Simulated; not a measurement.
Species: Fm91+. Configuration: [He] 2s2 2p5.

Calculated with a radial shooting solver on a logarithmic mesh with Libxc functionals: non-relativistic Kohn-Sham, LDA (Slater exchange, Perdew-Wang correlation), spin-unpolarised, spherical densities, point nucleus; relativity is left out, which matters for an element this heavy.

Energy parts (eV):
| part | energy |
|---|---|
| total | -490777.15 |
| kinetic | 490747.37 |
| electron-nucleus | -1000649.06 |
| Hartree | 22973.62 |
| exchange-correlation | -3849.08 |

Orbitals (lengths in bohr, moments of r in powers of bohr; r(max) is where P^2 peaks; r(90%) holds 90 % of the orbital's charge):
orbital,occ.,eigenvalue (eV),r(90%),r(max),<r^2>
1s,2,-129445.3,0.0268,0.01004,0.0003046
2s,2,-30339.69,0.0944,0.05365,0.004477
2p,5,-29901.31,0.0835,0.04138,0.003261
3s,0,-13114.85,0.205,0.1368,0.02290
3p,0,-12963.12,0.195,0.1268,0.02031

The highest occupied level is 2p at -29901 eV. Virial ratio -V/T = 2.00006. For comparison, the ionisation energy in NIST's Atomic Spectra Database is 30800 eV (theoretical). In exact Kohn-Sham theory the highest level is minus the ionisation energy, but local and semilocal functionals leave it too shallow, through self-interaction and a potential that decays too fast; potentials with the right tail come closer. The density falls to 0.001 e/bohr^3 at r = 0.25 bohr.

Beside tabulated values, note that spin-unpolarised runs miss the spin-polarisation part of the exchange energy of open shells.

The calculation behind this took 0.04 s on one thread (processor not recorded).
